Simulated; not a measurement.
CHAlNO, SMILES `[C-]#[N+][Al-][OH]` (excited triplet) (charge -1, multiplicity 3). This triplet is an excited state, 1.30 eV above the relaxed singlet at the level frozen-core SC-NEVPT2@CASSCF(6e,6o)/aug-cc-pVTZ.

Cartesian coordinates (Å):
```xyz
5

C      2.4645    -0.4658    -0.0130
N      1.4155     0.0546     0.0375
Al    -0.2358     0.9294     0.1290
O     -1.6263    -0.1337     0.3415
H     -2.0179    -0.3845    -0.4950
```
Charge -1, spin multiplicity 3.

Question: Give the natural occupations of the active orbitals, the CASSCF energy and the corrected energy for frozen-core SC-NEVPT2@CASSCF(6e,6o)/aug-cc-pVTZ // PBE0-D3(BJ)/def2-TZVPD.

Answer: 
```json
{
 "natural_occupations": "1.95, 1.95, 1.00, 1.00, 0.05, 0.05",
 "CASSCF energy": "-409.8737 Ha",
 "corrected_energy": "-410.4314 Ha"
}
```
